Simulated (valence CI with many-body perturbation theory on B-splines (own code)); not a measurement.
Energy levels of Og XXXVII

Calculated by valence CI with perturbative core correlation (CI+MBPT): four valence electrons over a frozen Dirac-Fock core [Xe] 4f14 5d10, radial functions for each j: 7 s, 7 p, 7 d, 7 f, 4 g, 2 h, with the one-electron correlation potential Σ1, the two-electron term Σ2, the three-electron term Σ3, Breit, model QED; selected CI, second order for the rest, scaled by the run's own slope (own B-spline code, finite nucleus).

No measured spectrum was set against this ion. As an estimate, large intervals hold to a few tenths of a per cent, small ones and those within an open d or f shell to about a per cent. The start configuration was taken from a lighter ion of the sequence.

Levels 91 to 135 of 196, with energies above the lowest level, (5f5/2^4) J=4. "Leading %" is the weight of the configuration and term that name the level; weights of strongly mixed levels are sums over their largest components and can fall short. In the jj column 3d3/2^4 stands for four electrons in 3d with j = 3/2. Lifetimes count E1, E2, E3, M1 and M2 decay at the calculated energies, and are blank where another channel may lead or the interval is too uncertain; long ones can be off by a factor of two.

```
No.  Configuration  Term   J  E (cm⁻¹)  Leading %  Lifetime  Second component               Leading jj
 91            5f4    3F   2    322600         38   25.6 μs       36 % 5f4 3P     5f5/2 5f7/2^3 (79 %)
 92         5f3 6s   3G°   3    322660         22    562 ns   22 % 5f3 6s 5G°  5f5/2^2 5f7/2 6s (96 %)
 93            5f4    1G   4    325430         30   18.4 μs       27 % 5f4 3F   5f5/2^2 5f7/2^2 (65 %)
 94         5f3 6s   5D°   2    326030         42    749 ns   28 % 5f3 6s 3F°  5f5/2^2 5f7/2 6s (99 %)
 95            5f4    3H   6    326240         67   39.9 μs       17 % 5f4 1I     5f5/2 5f7/2^3 (64 %)
 96         5f3 6s   3L°   7    326490         53   1.76 μs   31 % 5f3 6s 1K°  5f5/2^2 5f7/2 6s (99 %)
 97         5f3 6s   5D°   1    328820         38    909 ns   24 % 5f3 6s 1P°  5f5/2^2 5f7/2 6s (99 %)
 98         5f3 6s   3H°   6    332000         42    999 ns   20 % 5f3 6s 3I°  5f5/2^2 5f7/2 6s (96 %)
 99            5f4    3I   7    332800         51                 36 % 5f4 1K     5f5/2 5f7/2^3 (98 %)
100         5f3 6s   3H°   5    332900         35    832 ns   34 % 5f3 6s 3I°  5f5/2^2 5f7/2 6s (96 %)
101         5f3 6s   3G°   3    334780         47    462 ns   23 % 5f3 6s 5D°  5f5/2^2 5f7/2 6s (99 %)
102            5f4    3M  10    336450         56   45.4 μs       44 % 5f4 1N     5f5/2 5f7/2^3 (97 %)
103            5f4    1G   4    338070         44   26.3 μs       24 % 5f4 3F     5f5/2 5f7/2^3 (92 %)
104            5f4    3H   5    340330         34                 25 % 5f4 3G     5f5/2 5f7/2^3 (90 %)
105         5f3 6s   1D°   2    341040         35    335 ns   34 % 5f3 6s 3D°  5f5/2^2 5f7/2 6s (92 %)
106            5f4    3G   3    341080         41   15.7 μs       37 % 5f4 3F     5f5/2 5f7/2^3 (93 %)
107         5f3 6s   3D°   1    341280         65    195 ns   22 % 5f3 6s 3P°  5f5/2^2 5f7/2 6s (96 %)
108            5f4    3H   6    344170         24   28.0 μs       22 % 5f4 1I     5f5/2 5f7/2^3 (94 %)
109            5f4    1D   2    344850         50   23.4 μs       27 % 5f4 3D     5f5/2 5f7/2^3 (83 %)
110         5f3 6s   1H°   5    345500         29    579 ns   21 % 5f3 6s 3G°  5f5/2^2 5f7/2 6s (91 %)
111            5f4    3G   5    346210         51                 30 % 5f4 3H     5f5/2 5f7/2^3 (92 %)
112            5f4    1I   6    347870         42   36.3 μs       32 % 5f4 3H     5f5/2 5f7/2^3 (90 %)
113         5f3 6s   3H°   4    350320         44    485 ns   30 % 5f3 6s 3G°  5f5/2^2 5f7/2 6s (94 %)
114            5f4    1G   4    350530         34   22.0 μs       27 % 5f4 3H     5f5/2 5f7/2^3 (87 %)
115            5f4    3F   3    351880         40   22.1 μs       26 % 5f4 5D     5f5/2 5f7/2^3 (95 %)
116            5f4    3K   8    359170         49   42.0 μs       45 % 5f4 1L     5f5/2 5f7/2^3 (98 %)
117            5f4    1D   2    361120         38   25.4 μs       29 % 5f4 3P   5f5/2^2 5f7/2^2 (62 %)
118            5f4    3I   7    365480         56                 29 % 5f4 3K     5f5/2 5f7/2^3 (98 %)
119            5f4    3H   4    371630         50   14.4 μs       33 % 5f4 3F     5f5/2 5f7/2^3 (79 %)
120            5f4    3D   1    376720         48   7.94 μs       32 % 5f4 3P     5f5/2 5f7/2^3 (93 %)
121            5f4    3F   2    377120         48   15.9 μs       34 % 5f4 3P     5f5/2 5f7/2^3 (90 %)
122            5f4    3P   0    378840         69                 29 % 5f4 1S   5f5/2^2 5f7/2^2 (54 %)
123            5f4    1F   3    379400         52                 23 % 5f4 3D     5f5/2 5f7/2^3 (95 %)
124            5f4    3G   5    379890         45   11.6 μs       27 % 5f4 3H     5f5/2 5f7/2^3 (93 %)
125         5f3 6s   5I°   7    382030         59   4.03 μs   16 % 5f3 6s 3K°  5f5/2 5f7/2^2 6s (92 %)
126         5f3 6s   5D°   4    384080         50   1.13 μs   30 % 5f3 6s 3F°  5f5/2^2 5f7/2 6s (76 %)
127         5f3 6s   3I°   6    391010         36   2.08 μs   28 % 5f3 6s 5I°  5f5/2 5f7/2^2 6s (96 %)
128         5f3 6s   3H°   5    398270         42    868 ns   35 % 5f3 6s 5F°  5f5/2 5f7/2^2 6s (97 %)
129         5f3 6s   3D°   3    399990         27    488 ns   26 % 5f3 6s 3G°  5f5/2^2 5f7/2 6s (87 %)
130         5f3 6s   5F°   4    401290         35   1.27 μs   20 % 5f3 6s 1G°  5f5/2 5f7/2^2 6s (95 %)
131         5f3 6s   5I°   8    402290         50   1.07 μs   32 % 5f3 6s 3L°  5f5/2 5f7/2^2 6s (87 %)
132            5f4    3K   8    404570         48                 21 % 5f4 5I           5f7/2^4 (97 %)
133            5f4    1G   4    406320         56   6.85 μs       22 % 5f4 3F     5f5/2 5f7/2^3 (70 %)
134         5f3 6s   3H°   6    406380         43    739 ns   30 % 5f3 6s 3I°  5f5/2 5f7/2^2 6s (98 %)
135         5f3 6s   5S°   2    406870         35   1.29 μs   30 % 5f3 6s 3D°  5f5/2 5f7/2^2 6s (96 %)
```

Where two levels of one J and parity lie close, their mixing, g and order are uncertain.

Run time: the calculation behind this took 4.1 min (wall time) on one thread of Intel Xeon at 2.3 GHz. The host was shared with other jobs.
